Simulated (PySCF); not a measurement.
# Polonium: highly charged ions in a basis for the neutral atom

Po¹⁷⁺ [Kr] 4d10 4f14 5s2 5p5, Po¹⁸⁺ [Kr] 4d10 4f14 5s2 5p4. Computed with PySCF 2.14 in def2-SVP with the def2 core potential (60 electrons) (4s4p2d, 26 functions), with scalar relativity through the core potential. No spin-orbit coupling, so a gap to NIST mixes the basis error with missing relativistic terms.

Changed run: basis of the neutral atom used for a highly charged ion. This setting is unsound on purpose.

```
species  method  sound run (hartree)  changed run (hartree)  converged
  Po¹⁷⁺     UHF              not run             -139.19689        yes
  Po¹⁷⁺     PBE              not run             -139.55173        yes
  Po¹⁷⁺   B3LYP              not run             -139.55376        yes
  Po¹⁸⁺     UHF              not run             -123.08510        yes
  Po¹⁸⁺     PBE              not run             -123.38395        yes
  Po¹⁸⁺   B3LYP              not run             -123.38440        yes
```

Ionisation energy of Po¹⁷⁺:

```json
{"method": "UHF", "changed run (eV)": "438.42", "NIST (eV)": "444 ± 22"}
{"method": "PBE", "changed run (eV)": "439.95", "NIST (eV)": "444 ± 22"}
{"method": "B3LYP", "changed run (eV)": "439.99", "NIST (eV)": "444 ± 22"}
```

The contracted functions were made for the neutral atom and can be too rigid for a highly charged ion.

Run times: 14 of the runs behind this (PySCF) took 0.04 to 0.43 s of wall time each (median 0.17 s), on one thread of Arm Neoverse V2. The hosts were shared with other jobs, which can slow a run. Work shared with other runs, such as the integrals, isn't counted.
